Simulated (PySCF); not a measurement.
Computed properties of Al(H)(Me)(Et) (C₃H₉Al), SMILES [CH3][AlH][CH2]C

Al(H)(Me)(Et) (C3H9Al), SMILES C[CH2][AlH][CH3]. Geometry optimised at r2SCAN-D4/def2-SVP. The structure was generated by enumeration; whether it is a known compound was not checked. One conformer was computed; it need not be the lowest. All values are computed for the isolated molecule unless a solvent is named; none is compared with measurement here.

**Structure.** All 33 harmonic modes at r2SCAN-D4/def2-SVP (PySCF) are real, so it is a minimum. With heavy atoms numbered as in [AlH:1]([CH3:3])[CH2:7][CH3:8], the shortest bond between them is C7–C8 at 1.533 Å and the longest Al1–C7 at 1.967 Å.

**Vibrations.** The strongest infrared lines (harmonic, unscaled, degenerate partners summed) lie at 1887 cm⁻¹ (230 km/mol, H 97 %), 763 cm⁻¹ (229 km/mol, H 74 %, C 13 %, Al 12 %), 671 cm⁻¹ (147 km/mol, H 69 %, C 19 %, Al 12 %). The softest mode is at 33 cm⁻¹ and the zero-point energy is 66.1 kcal/mol.

**Electronic structure.** B3LYP/def2-TZVP (PySCF) places the frontier levels at -7.12 and -1.09 eV, a gap of 6.03 eV, and gives a dipole moment of 0.71 D and a mean polarisability of 65.3 bohr³. PBE/def2-TZVP (PySCF) at the same geometry gives -6.08 and -1.63 eV, so its gap is 1.58 eV narrower. An orbital gap is neither the optical nor the fundamental gap.

**Excitations.** TDDFT-CAM-B3LYP/def2-SVPD (PySCF) has S1 at 5.19 eV (239 nm, f = 0.001, dark); the most intense of the 10 singlets computed lies at 8.17 eV (f = 0.21). T1 (TDA) is at 4.87 eV. TDDFT-PBE/def2-SVPD (PySCF) puts S1 at 4.52 eV. No vertical singlet excitation falls in the visible range (under 3.1 eV).

**NMR.** GIAO shifts at B3LYP/pcSseg-1 (PySCF) (non-relativistic, atoms alike by connectivity averaged): ¹³C from -4.5 to 13.9 ppm against TMS; ¹H from 0.1 to 5.6 ppm against TMS.
